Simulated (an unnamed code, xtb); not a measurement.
## CHFGaO: which of two structures lies lower

We compare I, a doublet given by its coordinates, with II, `O=[CH][Ga][F]`, a doublet. Both are isolated molecules in the gas phase, relaxed with PBE0-D3(BJ)/def2-SVP; the shapes shown needn't be the lowest conformers.

I (Å):

```xyz
5

C    -1.0713   -0.4352   -0.0356
F     0.5959    1.9941   -0.8021
Ga    0.7792    0.3615   -0.1729
O    -1.9127   -1.1262   -0.4040
H     1.8103    0.0413    0.9485
```

Close contacts (Å): C1–Ga3 2.02, C1–O4 1.15, F2–Ga3 1.76, Ga3–H5 1.56.

II (Å):

```xyz
5

C    -0.3316    0.7050    0.5222
F    -3.1963    0.5241    1.4152
Ga   -1.6535    0.0553    2.1758
O     0.8468    0.6310    0.4792
H    -0.9598    1.1359   -0.3118
```

Runs give these differences E(II) − E(I): GFN2-xTB −21.0 kcal/mol; HF/STO-3G −15.7 kcal/mol (at GFN2-xTB geometries); r2SCAN-D4/def2-SVP −6.0 kcal/mol (at GFN2-xTB geometries).

Problem. Estimate E(II) − E(I) at the level CCSD(T)/def2-SVP + ΔMP2/def2-TZVPP.

Solution. Calculated at CCSD(T)/def2-SVP + ΔMP2/def2-TZVPP: E(II) − E(I) = +4.5 kcal/mol, so structure I lies lower.

Level by level:

```csv
level,geometry,E(II) − E(I) (kcal/mol),departure from the last row (kcal/mol),"job, with rough time for the two"
GFN2-xTB,GFN2-xTB,−21.0,−25.5,optimisation
HF/STO-3G,GFN2-xTB,−15.7,−20.1,"single point, 32 s"
r2SCAN-D4/def2-SVP,GFN2-xTB,−6.0,−10.5,"single point, 13 s"
PBE0-D3(BJ)/def2-SVP,PBE0-D3(BJ)/def2-SVP,+0.5,−4.0,"optimisation, 5.5 min"
HF/def2-SVP,PBE0-D3(BJ)/def2-SVP,+5.6,+1.1,part of the CCSD(T) run
MP2/def2-SVP,PBE0-D3(BJ)/def2-SVP,+8.6,+4.2,part of the CCSD(T) run
CCSD(T)/def2-SVP,PBE0-D3(BJ)/def2-SVP,+5.4,+0.9,single point
CCSD(T)/def2-SVP + ΔMP2/def2-TZVPP,PBE0-D3(BJ)/def2-SVP,+4.5,,"single point, 2.6 min"
```

GFN2-xTB, HF/STO-3G, r2SCAN-D4/def2-SVP put the two in the other order. PBE0-D3(BJ)/def2-SVP finds them nearly level. The largest departure from CCSD(T)/def2-SVP + ΔMP2/def2-TZVPP is that of GFN2-xTB, 25.5 kcal/mol. The last row adds to CCSD(T) the change of the MP2 difference between the two basis sets, here −0.9 kcal/mol.

With harmonic frequencies from PBE0-D3(BJ)/def2-SVP (ideal gas, rigid rotor, one conformer each, 298.15 K, 1 atm): on the last row, ΔE + ΔZPE = +6.2 kcal/mol. A mode under 50 cm⁻¹ makes harmonic enthalpies and free energies unreliable, so none is given.

Open shells are spin-unrestricted, with notable spin contamination under HF/STO-3G. The correlated steps freeze 12 core orbitals; the filled d shell of Ga is correlated, in a basis made for valence electrons. Programs: unnamed code, xtb 6.7.1; the last row on 1 thread of Intel(R) Xeon(R) Processor @ 2.50GHz (Skylake/Cascade Lake) on a shared host.
